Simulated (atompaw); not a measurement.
# Pseudopotential generation for Au: PAW (atompaw), PBEsol, scalar-relativistic.

| Item | Value |
| --- | --- |
| Element | gold (Au) |
| Generator | atompaw 4.2.0.5 |
| Type | PAW |
| Functional | PBEsol |
| Relativity | scalar-relativistic |
| Frozen core | [Kr] 4d10 4f14 |
| Valence charge | 19 |
| Reference configuration | 5s2 5p6 5d10 6s0 6p0 (charge +1) |
| Partial waves | 5s (bound): rc 1.15 bohr; 6s (bound, empty): rc 2.30 bohr; 5p (bound): rc 1.75 bohr; 6p (bound, empty): rc 1.65 bohr; 5d (bound): rc 2.30 bohr; 5d channel at -0.8 Ry: rc 2.30 bohr |
| Local potential | bessel scheme, radius 2.25 bohr |
| Core correction | smooth core density matched at 1.35 bohr |
| Augmentation charge | sinc compensation charge, radius 2.00 bohr; PAW radius 2.30 bohr; waves and projectors: custom polynom gramschmidtortho |

All-electron outer shells of the reference configuration (PBEsol, scalar-relativistic, ld1.x):

```json
{"shell": "4d", "level (eV)": "-334.21", "outermost node (bohr)": "0.20", "outermost maximum (bohr)": "0.41"}
{"shell": "5s", "level (eV)": "-116.95", "outermost node (bohr)": "0.48", "outermost maximum (bohr)": "0.84"}
{"shell": "4f", "level (eV)": "-89.65", "outermost node (bohr)": "–", "outermost maximum (bohr)": "0.37"}
{"shell": "5p", "level (eV)": "-68.37", "outermost node (bohr)": "0.52", "outermost maximum (bohr)": "0.96"}
{"shell": "5d", "level (eV)": "-15.36", "outermost node (bohr)": "0.56", "outermost maximum (bohr)": "1.21"}
{"shell": "6s", "level (eV)": "-13.22", "outermost node (bohr)": "1.11", "outermost maximum (bohr)": "2.24"}
{"shell": "6p", "level (eV)": "-6.61", "outermost node (bohr)": "1.31", "outermost maximum (bohr)": "2.98"}
```

(1) Estimate the cutoffs (Ry, on a coarse ladder) from which the occupation-weighted sum of valence levels, in a spherical-Bessel basis at the reference potential, stays within 10 and 1 mRy of its value at 400 Ry.

(2) Does the potential have ghost states?

(3) Is the overlap operator S = 1 + Σ q|β⟩⟨β| positive definite (Bessel basis up to 400 Ry)?

(4) Which valence shell sets the plane-wave cutoff?

Results:

(1) 45 Ry and 90 Ry.

(2) No extra level below or beside the all-electron valence levels (s, p, d, f tested).

(3) Yes: its lowest eigenvalue is 0.45 (s channel).

(4) 5s: its level needs 55 Ry to come within 1 mRy, against 40 Ry for 5p.

The atompaw run behind this took 6.2 s of wall time on one thread (processor not recorded).
